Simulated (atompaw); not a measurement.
No (Z = 102): PAW (atompaw) pseudisation with PBEsol, scalar-relativistic reference atom.

Input for atompaw 4.2.0.5:

```
No 102
GGA-PBESOL scalarrelativistic loggrid 2001 logderivrange -13 5 451
7 7 6 5 0 0
7 0 1
7 1 0
6 2 0
0 0 0
c
c
c
c
c
v
v
c
c
c
c
v
v
c
c
v
v
c
v
3
2.80 2.55 2.15 2.15
n
n
n
y
0.1
n
custom polynom2 7 10 vanderbiltortho sinc
4 0 vpsmatchnc
1.45
2.80
2.05
2.80
1.30
2.80
1.20
1.20
PWSCFOUT
UPFDX 0.0125d0 UPFXMIN -7.d0 UPFZMESH 102.d0
END
```

Command:

```bash
atompaw < No.input > No.log
```

The program printed (summary file):

```
Completed calculations for No (AE)

 Exchange-correlation type: GGA, Perdew-Burke-Ernzerhof modified (PBEsol)

 Radial integration grid is logarithmic
 r0 =   6.8484924E-05 h =   6.9854622E-03   n =      2001 rmax =   8.0000000E+01

 Scalar relativistic calculation

 AEatom converged in  50 iterations
   nz     = 102.00
   delta  =       1.048769769989E-15

 All Electron Orbital energies:
  n  l      occupancy      energy
  1  0      2.0000000E+00 -1.1056776E+04
  2  0      2.0000000E+00 -2.1544653E+03
  3  0      2.0000000E+00 -5.6126254E+02
  4  0      2.0000000E+00 -1.5133349E+02
  5  0      2.0000000E+00 -3.5344990E+01
  6  0      2.0000000E+00 -5.2321220E+00
  7  0      1.0000000E+00 -7.1858823E-01
  2  1      6.0000000E+00 -1.7093731E+03
  3  1      6.0000000E+00 -4.4073233E+02
  4  1      6.0000000E+00 -1.1221741E+02
  5  1      6.0000000E+00 -2.2730152E+01
  6  1      6.0000000E+00 -2.4059435E+00
  7  1      0.0000000E+00 -3.7293738E-01
  3  2      1.0000000E+01 -3.5379225E+02
  4  2      1.0000000E+01 -7.9090739E+01
  5  2      1.0000000E+01 -1.1279517E+01
  6  2      0.0000000E+00 -4.4046645E-01
  4  3      1.4000000E+01 -4.6011812E+01
  5  3      1.4000000E+01 -9.4378407E-01

 Total energy
   Total                    :   -73167.66379447275540

 ---
 Completed calculations for No (SC)

 Exchange-correlation type: GGA, Perdew-Burke-Ernzerhof modified (PBEsol)

 Radial integration grid is logarithmic
 r0 =   6.8484924E-05 h =   6.9854622E-03   n =      2001 rmax =   8.0000000E+01

 Scalar relativistic calculation

 SCatom converged in   3 iterations
   nz     = 102.00
   delta  =       7.343009335901E-17

 Valence Electron Orbital energies:
  n  l      occupancy      energy
   6  0      2.0000000E+00 -5.2321220E+00
   7  0      1.0000000E+00 -7.1858823E-01
   6  1      6.0000000E+00 -2.4059435E+00
   7  1      0.0000000E+00 -3.7293738E-01
   5  2      1.0000000E+01 -1.1279517E+01
   6  2      0.0000000E+00 -4.4046645E-01
   5  3      1.4000000E+01 -9.4378407E-01

 Total energy
   Total                    :   -73167.66379448135558
   Valence                  :    -2082.70168731754484

 PAW parameters:
       lmax =            3
         rc =    2.8178291629917136
        irc =         1522
   rc_shape =    2.5552953663175311
    rc_vloc =    2.1608719813730062
    rc_core =    2.1608719813730062
   Vloc: VPS match (norm-conservation) with l= 4;e=   0.0000E+00
   Projector type: improved polynomial pseudization + Vanderbilt ortho.
   Sinc^2 compensation charge shape zeroed at   2.5553E+00

 Number of basis functions     8
 No.   n  nodes  l      Energy         Cp coeff         Occ
  1    6    5    0   -0.5232122E+01  0.1451142E+00  0.2000000E+01
  2    7    6    0   -0.7185882E+00  0.2230520E+01  0.1000000E+01
  3    6    4    1   -0.2405944E+01  0.2821504E+00  0.6000000E+01
  4    7    5    1   -0.3729374E+00  0.1583112E+02  0.0000000E+00
  5    5    2    2   -0.1127952E+02 -0.4656568E+00  0.1000000E+02
  6    6    3    2   -0.4404665E+00 -0.7207253E+01  0.0000000E+00
  7    5    1    3   -0.9437841E+00  0.1147656E+03  0.1400000E+02
  8  999    2    3    0.1000000E+00  0.4743799E+03  0.0000000E+00

 Eigenvalues of overlap operator (in the basis of projectors):
    1        1.90364450E-01
    2        4.32656123E-01
    3        3.96525115E+00
    4        9.08756560E+01
    5        1.26083258E+02
    6        1.17960986E+03
    7        2.01582538E+03
    8        9.89397928E+07

 Orbital leakage outside PAW augmentation regions
   orb  is_core?  %out_of_sphere
   1 0    T           0.00
   2 0    T           0.00
   3 0    T          -0.00
   4 0    T          -0.00
   5 0    T           0.00
   6 0    F           0.14
   7 0    F          66.88
   2 1    T           0.00
   3 1    T           0.00
   4 1    T           0.00
   5 1    T           0.00
   6 1    F           2.64
   7 1    F          92.51
   3 2    T           0.00
   4 2    T           0.00
   5 2    F           0.00
   6 2    F          48.79
   4 3    T           0.00
   5 3    F           1.03

 Summary of PAW energies
   Total valence energy     :  -2082.70166560874441
   Smooth energy            :    -11.80297442261256
   One center               :  -2070.89869118613206
   Smooth kinetic           :    110.38446986540090
   Vloc energy              :   -102.01972192041792
   Smooth exch-corr         :    -24.03917731319277
   One-center xc            :  -1103.51374898611220
```

A Bessel basis up to 400 Ry misses an occupied level by 0.12 Ry, so cutoffs were not judged. Note: ghost state, extra bound levels that the all-electron valence spectrum of the same l lacks: s at -28.6 eV (other channels not judged).

The run took about 29 s on one core of a shared host (AMD EPYC 7R43 64-Core Processor, 256 threads, 1004 GiB, load 179).
